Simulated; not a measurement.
Other settings, tried on Cu(CO)Br (CuCBrO).

```yaml
crystal:
  periodic: [false, false, false]
  atoms:
    - {symbol: Cu, position_ang: [-0.011256, 0.009586, -0.639135]}
    - {symbol: C, position_ang: [0.000356, 0.000991, 1.180488]}
    - {symbol: O, position_ang: [0.019591, -0.017228, 2.309532]}
    - {symbol: Br, position_ang: [-0.008691, 0.006650, -2.850895]}
basis:
  gaussian: {orbitals: cc-pVDZ, final_grid: {core_spheres: 20, valence_spheres: 16, degree: 47}}
hamiltonian: {xc: {name: B3LYP5}}
```

```sh
$ dft run in.yaml --threads 4 --pin off --events-out ev --progress --plain --max-ram 3916MiB
```

It prints (some lines left out):

```
Functional definition: B3LYP5
1043 factors; integrals over basis functions are off by at most 5.1e-4 eV
mean field evaluation 1: about -117764.3872 eV, gradient 5.1e1 eV
mean field evaluation 2: about -117661.6427 eV, gradient 3.4e2 eV
mean field evaluation 4: about -117766.9076 eV, gradient 2.4e1 eV
mean field evaluation 8: about -117767.6038 eV, gradient 3.4e-1 eV
mean field evaluation 16: about -117767.6907 eV, gradient 3.8e-5 eV
mean field -117767.69071660 eV, -4327.8828080271 hartree, gradient 4.2e-5 eV, S^2 0.000000; 0 other end points of the search recorded, 0 dependent functions left out
reference -117767.69093798 eV, -4327.8828161629 hartree; 39, 39 occupied and 59, 59 virtual orbitals, 1043 factors
Total energy: -117767.69093798 eV, -4327.8828161629 hartree
```

It took 2.1 s on 4 threads of Arm Neoverse V2 on a shared host.
